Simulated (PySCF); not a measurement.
**The 18-electron isoelectronic series, spin-free X2C**

All values are computed (PySCF 2.14, energy differences of UHF-based or UKS calculations, no spin-orbit coupling). Each ion has its own even-tempered basis scaled to its charge (16s13p4d4f for the first); frozen: 1s2. Ionisation energies in eV.

| ion | configuration | UHF | LDA | PBE | PBE0 | r2SCAN | MP2 (outer shells) | CCSD (outer shells) | NIST (with spin-orbit, Breit and QED) |
| --- | --- | --- | --- | --- | --- | --- | --- | --- | --- |
| Es⁸¹⁺ | [Ar] (1S) | 12003.9 | 12002.7 | 12004.5 | 12004.9 | 12006.9 | 12005.4 | 12005.4 | 11570 ± 160 (t) |
| Fm⁸²⁺ | [Ar] (1S) | 12304.7 | 12303.3 | 12305.2 | 12305.7 | 12307.7 | 12306.0 | 12306.0 | 11850 ± 170 (t) |
| No⁸⁴⁺ | [Ar] (1S) | 12919.7 | 12918.2 | 12920.2 | 12920.6 | 12922.8 | 12921.2 | 12921.2 | 12420 ± 200 (t) |
| Lr⁸⁵⁺ | [Ar] (1S) | 13234.0 | 13232.5 | 13234.5 | 13235.0 | 13237.2 | 13235.5 | 13235.4 | 12710 ± 220 (t) |
| Rf⁸⁶⁺ | [Ar] (1S) | 13553.0 | 13551.4 | 13553.5 | 13553.9 | 13556.2 | 13554.5 | 13554.5 | 13010 ± 240 (t) |
| Db⁸⁷⁺ | [Ar] (1S) | 13876.7 | 13875.0 | 13877.1 | 13877.6 | 13879.9 | 13878.1 | 13878.1 | 13300 ± 250 (t) |
| Sg⁸⁸⁺ | [Ar] (1S) | 14205.1 | 14203.3 | 14205.5 | 14206.0 | 14208.3 | 14206.6 | 14206.6 | 13600 ± 300 (t) |
| Bh⁸⁹⁺ | [Ar] (1S) | 14538.3 | 14536.4 | 14538.7 | 14539.2 | 14541.6 | 14539.9 | 14539.9 | 13900 ± 300 (t) |
| Hs⁹⁰⁺ | [Ar] (1S) | 14876.4 | 14874.4 | 14876.7 | 14877.2 | 14879.6 | 14877.9 | 14877.8 | 14200 ± 300 (t) |

Task: Interpolate the row of Md⁸³⁺.

Result: configuration [Ar] (1S); UHF 12609.9; LDA 12608.5; PBE 12610.4; PBE0 12610.9; r2SCAN 12613.0; MP2 (outer shells) 12611.3; CCSD (outer shells) 12611.3; NIST (with spin-orbit, Breit and QED) 12130 ± 190 (t).

Each ion has its own basis, which adds noise of up to about 0.1 % along the series.

NIST values marked (s) are semi-empirical, (t) theoretical. Open shells are high-spin determinants of the terms that Hund's rules give.

Spin-orbit coupling of the open shells is absent from the calculated values and included in NIST's; it grows fast with Z.
